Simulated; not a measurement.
`B/C=C/[SiH3]` + `N[SiH](F)F` → `BN[SiH](F)F` + `C=C[SiH3]`  (ligand exchange at a B–C bond)

Gas-phase electronic energies from the program, PBE0-D4/def2-TZVP geometries. CBS: MP2 limit from def2 TZ/QZ plus the TZ coupled-cluster correction, frozen cores. This one scheme is used for every species. Functionals use def2-TZVPP. B3LYP here is the variant with VWN-RPA as its local correlation; programs differ in this. HSE06 is defined as in plane-wave codes. One conformer a species, not always the lowest.

```
             level  ΔE (kJ/mol)  difference from CCSD(T)/CBS
       LDA (SPW92)       -115.3                         -2.6
           BLYP-D4       -112.2                          0.5
         r2SCAN-D4       -111.8                          0.9
          B3LYP-D4       -112.6                          0.1
        r2SCANh-D4       -112.0                          0.7
          HSE06-D4       -111.0                          1.7
          PBE-QIDH       -112.4                          0.3
            revPBE       -108.4                          4.3
           r2SCANh       -111.9                          0.8
           r2SCAN0       -112.2                          0.5
           LC-ωPBE       -114.1                         -1.4
  CCSD(T)/def2-SVP       -129.1                        -16.4
CCSD(T)/def2-TZVPP       -114.8                         -2.1
     HF/def2-QZVPP       -110.8                          1.9
    MP2/def2-QZVPP       -112.4                          0.3
    CCSD/CBS(def2)       -112.4                          0.3
       CCSD(T)/CBS       -112.7                            0
```

Largest T1 diagnostic among the species: 0.012.

At CCSD(T), def2-SVP lies −16.4 kJ/mol from the extrapolated value and def2-TZVPP −2.1 kJ/mol. Leaving LDA and LC-ωPBE aside and taking each functional with its dispersion term where it has one, the values, not all of them listed here, spread over 5.7 kJ/mol, from CAM-B3LYP-D4 to revPBE-D4. LDA lies −4.9 kJ/mol from PBE without D4.

CCSD(T)/CBS has its own doubt, a few kJ/mol and more with outer-core shells, so smaller differences from it don't rank the levels.

Wall times of runs on species here (7 to 11 atoms): revPBE-D4/def2-TZVPP single point (4 runs), 1.4 to 3.2 s each; PBE-D4/def2-TZVPP single point (4 runs), 1.9 to 3.7 s each; CAM-B3LYP-D4/def2-TZVPP single point (4 runs), 2.2 to 4.9 s each; r2SCAN-D4/def2-TZVPP single point (4 runs), 2.8 to 6.5 s each; MP2/def2-QZVPP single point (3 runs), 12 to 31 s each; PBE0-D4/def2-TZVP vibrational analysis (4 runs), 65 s to 3.2 min each. They ran on 2 threads of various AMD EPYC, Arm Neoverse and Intel Xeon processors (where recorded). Some hosts were shared, and the program was a development build.
